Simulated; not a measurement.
Species: Ds I. Configuration: [Rn] 5f14 6d9 7s1 (a chosen configuration; the ground configuration is not known). All-electron calculation, scalar-relativistic Kohn-Sham, PBEsol, spin-polarised, spherical densities, point nucleus; open shells are filled with parallel spins first (spin-orbit coupling, left out, can overturn this in heavy ions). Program: a radial shooting solver on a logarithmic mesh with Libxc functionals.

Normalised radial functions P(r) = r R(r), r in bohr:

r           5f up  6p down  7s down
0.001371   0.0000   0.0088   0.0528
0.001596   0.0000   0.0111   0.0556
0.001873   0.0000   0.0141   0.0583
0.00218    0.0000   0.0177   0.0604
0.002559   0.0000   0.0224   0.0619
0.002979   0.0000   0.0279   0.0625
0.003496   0.0000   0.0351   0.0620
0.004102   0.0000   0.0440   0.0599
0.004776   0.0000   0.0543   0.0562
0.005604   0.0001   0.0674   0.0501
0.006524   0.0001   0.0820   0.0419
0.007656   0.0002   0.1000   0.0306
0.008913   0.0003   0.1193   0.0171
0.01046    0.0006   0.1418   0.0001
0.01218    0.0010   0.1642  -0.0180
0.01429    0.0018   0.1875  -0.0383
0.01664    0.0030   0.2071  -0.0572
0.01952    0.0052   0.2217  -0.0743
0.02273    0.0086   0.2259  -0.0853
0.02667    0.0145   0.2151  -0.0881
0.0313     0.0239   0.1836  -0.0787
0.03644    0.0380   0.1310  -0.0566
0.04276    0.0606   0.0511  -0.0200
0.04978    0.0925  -0.0438   0.0240
0.05841    0.1403  -0.1514   0.0720
0.068      0.2026  -0.2422   0.1082
0.0798     0.2879  -0.2994   0.1227
0.0929     0.3863  -0.2922   0.1039
0.109      0.5017  -0.2031   0.0470
0.1269     0.6090  -0.0458  -0.0319
0.1489     0.6966   0.1605  -0.1154
0.1748     0.7277   0.3418  -0.1640
0.2035     0.6753   0.4179  -0.1496
0.2388     0.5108   0.3409  -0.0634
0.278      0.2469   0.1169   0.0617
0.3262    -0.1209  -0.2073   0.1834
0.3798    -0.5079  -0.4806   0.2306
0.4457    -0.8844  -0.5982   0.1703
0.5188    -1.1470  -0.4759   0.0196
0.6088    -1.2770  -0.1226  -0.1745
0.7088    -1.2546   0.3212  -0.3125
0.8318    -1.1073   0.7526  -0.3408
0.9683    -0.8973   1.0154  -0.2362
1.136     -0.6563   1.0871  -0.0176
1.333     -0.4374   0.9744   0.2471
1.552     -0.2727   0.7657   0.4753
1.822     -0.1507   0.5205   0.6405
2.121     -0.0779   0.3190   0.7067
2.489     -0.0348   0.1668   0.6864
2.897     -0.0143   0.0788   0.6029
3.4       -0.0049   0.0305   0.4772
3.958     -0.0015   0.0105   0.3491
4.645     -0.0004   0.0028   0.2280
5.407     -0.0001   0.0006   0.1381
6.346     0.0000   0.0001   0.0726
7.387     0.0000   0.0000   0.0347
8.669     0.0000   0.0000   0.0137

5f up: eigenvalue -55.581 eV, 1 radial node at r = 0.310 bohr, <r> = 0.753 bohr, 90 % of the charge inside 1.14 bohr. 6p down: eigenvalue -52.386 eV, 4 radial nodes at r = 0.0465, 0.132, 0.295, 0.636 bohr, <r> = 1.23 bohr, 90 % of the charge inside 1.76 bohr. 7s down (empty): eigenvalue -7.564 eV, 6 radial nodes at r = 0.0105, 0.0459, 0.120, 0.259, 0.527, 1.15 bohr, <r> = 2.65 bohr, 90 % of the charge inside 3.92 bohr.

Run time: the calculation behind this took 0.41 s of wall time on one thread (processor not recorded).
